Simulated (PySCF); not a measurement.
**Db⁹⁰⁺ (dubnium, charge +90) across methods**

[Ne] 3s2 3p3, high-spin 4S determinant. Computed with PySCF 2.14 in an even-tempered Gaussian basis (16 s from 37 bohr⁻², ratio 2.5; 13 p from 48 bohr⁻², ratio 2.5; 4 d from 180 bohr⁻², ratio 2.7; 4 f from 270 bohr⁻², ratio 2.7), with the spin-free X2C one-electron Hamiltonian (Gaussian nucleus).

```json
{"method": "PBE", "E (hartree)": "-27727.29", "mean ε 3s α (eV)": "-16251.1", "mean ε 3s β (eV)": "-16192.7", "mean ε 3p α (eV)": "-14400.6", "Σ⟨r²⟩ (bohr²)": "0.09669", "⟨S²⟩": "3.750"}
{"method": "LDA", "E (hartree)": "-27704.36", "mean ε 3s α (eV)": "-16239.3", "mean ε 3s β (eV)": "-16185.6", "mean ε 3p α (eV)": "-14395.8", "Σ⟨r²⟩ (bohr²)": "0.09675", "⟨S²⟩": "3.750"}
{"method": "UHF", "E (hartree)": "-27719.53264", "mean ε 3s α (eV)": "-16403.0", "mean ε 3s β (eV)": "-16267.7", "mean ε 3p α (eV)": "-14498.3", "Σ⟨r²⟩ (bohr²)": "0.09673", "⟨S²⟩": "3.750"}
{"method": "M06-L", "E (hartree)": "-27722.86", "mean ε 3s α (eV)": "-16273.9", "mean ε 3s β (eV)": "-16187.9", "mean ε 3p α (eV)": "-14411.1", "Σ⟨r²⟩ (bohr²)": "0.09669", "⟨S²⟩": "3.750"}
{"method": "BLYP", "E (hartree)": "-27729.10", "mean ε 3s α (eV)": "-16251.7", "mean ε 3s β (eV)": "-16194.5", "mean ε 3p α (eV)": "-14401.2", "Σ⟨r²⟩ (bohr²)": "0.09668", "⟨S²⟩": "3.750"}
{"method": "r2SCAN", "E (hartree)": "-27725.08", "mean ε 3s α (eV)": "-16271.0", "mean ε 3s β (eV)": "-16192.5", "mean ε 3p α (eV)": "-14410.4", "Σ⟨r²⟩ (bohr²)": "0.09672", "⟨S²⟩": "3.750"}
{"method": "PBE0", "E (hartree)": "-27725.50", "mean ε 3s α (eV)": "-16289.5", "mean ε 3s β (eV)": "-16212.1", "mean ε 3p α (eV)": "-14425.4", "Σ⟨r²⟩ (bohr²)": "0.09670", "⟨S²⟩": "3.750"}
```

Spin-orbit coupling, which splits the p, d and f shells strongly at this Z, is absent. Spin-orbit coupling is strong in this species (close to jj coupling), so the high-spin LS determinant is a model state, not a physical level.
